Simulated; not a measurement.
Task: These are the eigenvalues of the occupied orbitals of an atom or ion with whole-number occupations (eV). Calculated with a radial shooting solver on a logarithmic mesh with Libxc functionals: Dirac Kohn-Sham, PBE, spin-unpolarised, spherical densities, finite nucleus; Fermi nuclear charge, rms radius of each element as measured or else 0.836 A^(1/3) + 0.57 fm.

| orbital | eigenvalue |
|---|---|
| 1s1/2 | -172234.4 |

Which element is it, and in what charge state? The configuration may be excited. Open shells, if any, fill j = l - 1/2 first.

Result: Z = 103, lawrencium, charge +102: Lr102+ in 1s1. The 1s level, -6329.5 hartree, gives Z - s = 112.5 by -(Z - s)^2/2, which with screening and relativity narrows Z to a few neighbours, and the depths must fix Z and the occupations together.

The run behind this needed 0.03 s on one thread (processor not recorded).
